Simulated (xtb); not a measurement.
xtb input:

```bash
xtb mol.xyz --gfn 1 --sp --chrg 0 --uhf 0
```
mol.xyz:
```
12

C     -2.15174834     0.12812983     0.68086089
C     -1.01383457    -0.55339513     0.60937135
C     -0.10382750    -0.60094028    -0.57563797
Si     1.45351135     0.43816598    -0.30413051
H     -2.74689321     0.14149478     1.58436135
H     -2.52779255     0.69577211    -0.16304793
H     -0.67800992    -1.10305342     1.48491803
H      0.21328327    -1.62836823    -0.77995693
H     -0.61057746    -0.23229830    -1.47131568
H      1.09012150     1.86874383    -0.18011856
H      2.13799004     0.00871076     0.93934862
H      2.38918206     0.27190834    -1.44392754
```

Task: Which total energy does the run end on?

Result: -12.47589 Eh (GFN1-xTB).
